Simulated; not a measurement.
Values are calculated unless marked as measured or tabulated.
Ra, 88 electrons, occupied as [Rn] 7s2.

Level of theory: Dirac Kohn-Sham, LDA (Slater exchange, Perdew-Wang correlation), spin-unpolarised, spherical densities, finite nucleus; Fermi nuclear charge, rms radius 5.7211 fm (a radial shooting solver on a logarithmic mesh with Libxc functionals).

Energy parts (hartree):
part                       energy
total                 -25025.8812
kinetic                29934.9254
electron-nucleus      -63982.1453
Hartree                 9449.9160
exchange-correlation    -428.5772

Orbitals (lengths in bohr, moments of r in powers of bohr; r(90%) holds 90 % of the orbital's charge):
| orbital | occ. | eigenvalue (hartree) | r(90%) | small-component weight |
|---|---|---|---|---|
| 1s1/2 | 2 | -3815.390 | 0.0269 | 1.15e-01 |
| 2s1/2 | 2 | -700.5873 | 0.0954 | 2.68e-02 |
| 2p1/2 | 2 | -675.2825 | 0.0829 | 2.70e-02 |
| 2p3/2 | 4 | -562.3977 | 0.0957 | 2.32e-02 |
| 3s1/2 | 2 | -173.7376 | 0.232 | 9.13e-03 |
| 3p1/2 | 2 | -162.1007 | 0.224 | 9.10e-03 |
| 3p3/2 | 4 | -136.4108 | 0.248 | 7.99e-03 |
| 3d3/2 | 4 | -117.4056 | 0.223 | 7.88e-03 |
| 3d5/2 | 6 | -112.0729 | 0.229 | 7.60e-03 |
| 4s1/2 | 2 | -42.57610 | 0.493 | 3.25e-03 |
| 4p1/2 | 2 | -37.38617 | 0.498 | 3.16e-03 |
| 4p3/2 | 4 | -30.83650 | 0.548 | 2.73e-03 |
| 4d3/2 | 4 | -22.40849 | 0.561 | 2.52e-03 |
| 4d5/2 | 6 | -21.19132 | 0.577 | 2.41e-03 |
| 4f5/2 | 6 | -10.14682 | 0.602 | 2.07e-03 |
| 4f7/2 | 8 | -9.84416 | 0.610 | 2.03e-03 |
| 5s1/2 | 2 | -8.86152 | 1.04 | 9.88e-04 |
| 5p1/2 | 2 | -6.92225 | 1.10 | 8.99e-04 |
| 5p3/2 | 4 | -5.47522 | 1.21 | 7.56e-04 |
| 5d3/2 | 4 | -2.65278 | 1.44 | 5.68e-04 |
| 5d5/2 | 6 | -2.44775 | 1.48 | 5.37e-04 |
| 6s1/2 | 2 | -1.28301 | 2.39 | 2.19e-04 |
| 6p1/2 | 2 | -0.76850 | 2.78 | 1.67e-04 |
| 6p3/2 | 4 | -0.55917 | 3.18 | 1.29e-04 |
| 7s1/2 | 2 | -0.12553 | 6.86 | 2.65e-05 |

The highest occupied level is 7s1/2 at -3.416 eV. The electron density at the nucleus is 4.415e+06 e/bohr^3. Summed over all electrons, <r^2> = 108.7 bohr^2, which gives a Langevin (diamagnetic) susceptibility term of -86.1 x 10^-6 cm^3/mol. For comparison, the ionisation energy in NIST's Atomic Spectra Database is 5.278 eV (measured). In exact Kohn-Sham theory the highest level is minus the ionisation energy, but local and semilocal functionals leave it too shallow, through self-interaction and a potential that decays too fast; potentials with the right tail come closer. The density falls to 0.001 e/bohr^3 at r = 5.49 bohr.

Timing: the calculation behind this needed 4.2 s of wall time on one thread (processor not recorded).
